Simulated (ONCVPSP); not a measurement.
# Pu: variants of one ONCV potential

Base potential:

```
Element                 : plutonium (Pu)
Generator               : ONCVPSP 4.0.1
Type                    : optimised norm-conserving Vanderbilt (ONCV)
Functional              : BLYP
Relativity              : scalar-relativistic
Frozen core             : [Xe] 4f14 5d10
Valence charge          : 16
Reference configuration : 5f5.5 6s2 6p6 6d0.5 7s2
Partial waves           : 6s+7s: rc 2.70 bohr, ncon 4, nbas 9, qcut 4.6 1/bohr, 2 projectors; 6p: rc 2.80 bohr, ncon 4, nbas 7, qcut 3.9 1/bohr, 2 projectors, debl 0.6 Ha; 6d: rc 3.25 bohr, ncon 4, nbas 9, qcut 3.8 1/bohr, 2 projectors, debl 0.8 Ha; 5f: rc 1.65 bohr, ncon 4, nbas 8, qcut 10.2 1/bohr, 2 projectors, debl 3.3 Ha
Local potential         : polynomial inside 1.60 bohr (lpopt 5, dvloc0 6 Ha)
Core correction         : none
```

In the p channel the program set the typed energies aside and used -0.857, 0.250 Ha.

Cutoffs, loose and tight: the cutoffs (Ha) at which the residual kinetic energy of the hardest occupied pseudo-wave falls to 1 and 0.1 mHa per electron. They do not see the model core or the augmentation charge, which bear on the density cutoff. Test errors are all-electron minus pseudo excitation energies from the reference, over the configurations 5f6 6s2 6p6 6d0 7s2; 5f6 6s2 6p6 6d0 7s1; 5f6 6s2 6p6 6d0 7s0; 5f7 6s2 6p6 6d0 7s0. A dash means not determined; rows that change the core or the reference have their own tests.

| change | outcome | cutoff, loose | cutoff, tight | bound ghosts | GHOST(+) flags above zero | largest test error (meV) |
| --- | --- | --- | --- | --- | --- | --- |
| base | generated, projector energies reset by the program | 42 Ha | 46 Ha | none | none | -18 |
| d: rc 2.3 | generated, projector energies reset by the program | 42 Ha | 46 Ha | none | none | -17 |
| d: rc 3.2 | generated, projector energies reset by the program | 42 Ha | 46 Ha | none | none | -17 |
| d: rc 3.68 | generated, projector energies reset by the program | 42 Ha | 46 Ha | none | d | -19 |

Question: What comes out with this change to the base: d: rc 4.7?

Answer: outcome: generated, projector energies reset by the program; cutoff, loose: 42 Ha; cutoff, tight: 46 Ha; bound ghosts: none; GHOST(+) flags above zero: none; largest test error (meV): -28.

Question: What comes out with this change to the base: d: rc 2.8?

Answer: outcome: generated, projector energies reset by the program; cutoff, loose: 42 Ha; cutoff, tight: 46 Ha; bound ghosts: none; GHOST(+) flags above zero: none; largest test error (meV): +18.

Question: What comes out with this change to the base: d: rc 4.18?

Answer: outcome: generated, projector energies reset by the program; cutoff, loose: 42 Ha; cutoff, tight: 46 Ha; bound ghosts: none; GHOST(+) flags above zero: none; largest test error (meV): -23.

Reading the sweep of the d radius (base included, trends over the rows without a ghost): The loose cutoff stays near 42 Ha. The median size of the test errors (rows with all tests solved) rises from 15.1 meV at 2.3 to 18.9 meV at 4.7 bohr, with one reversal. More of the atom is replaced by a form fitted at one configuration, so other configurations suffer as the radius grows.

Timing: 7 timed runs behind this took 5.6 to 6.3 s of wall time each (median 5.8 s), on one thread (processor not recorded).
